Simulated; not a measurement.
Isolated molecules relaxed with PBE0-D4/def2-TZVP; ΔE leaves out vibrations. CBS: MP2 limit from def2 TZ/QZ plus the TZ coupled-cluster correction, frozen cores. This one scheme is used for every species. Functionals use def2-TZVPP. Each species was taken in one conformer, which may not be the lowest.

Consider the formal exchange of groups at the Si–Si bond: `F[SiH](F)[SiH](Cl)Cl` + `C#CC#C` → `C#C[SiH](F)F` + `C#C[SiH](Cl)Cl`.

```tsv
level	ΔE (kJ/mol)
r2SCAN0	-82.6
HF/def2-QZVPP	-112.9
```

Q: What does CCSD(T)/CBS give? (An estimate is asked.)

A: The calculation gave: -98.6 kJ/mol. The listed levels differ from it by 16.0, -14.3 kJ/mol.

Largest T1 diagnostic among the species: 0.014.

Leaving LDA and LC-ωPBE aside and taking each functional with its dispersion term where it has one, the values, not all of them listed here, spread over 45.5 kJ/mol, from ωB97M-V to PBE-D4. LDA lies +6.5 kJ/mol from PBE without D4. From PBE to PBE0 (25 % exact exchange), in def2-TZVPP and without D4, ΔE moves by −14.2 kJ/mol. At CCSD(T), def2-SVP lies +9.6 kJ/mol from the extrapolated value and def2-TZVPP −2.0 kJ/mol.

CCSD(T)/CBS has its own doubt, a few kJ/mol and more with outer-core shells, so smaller differences from it don't rank the levels.

Wall-clock times of runs on species here (6 atoms): LC-wPBE/def2-TZVPP single point, 0.8 s; CCSD(T)/def2-QZVPP single point, 1.9 min. They ran on 4 threads of Arm Neoverse V1. The hosts were shared, so the times are rough. The program was a development build.
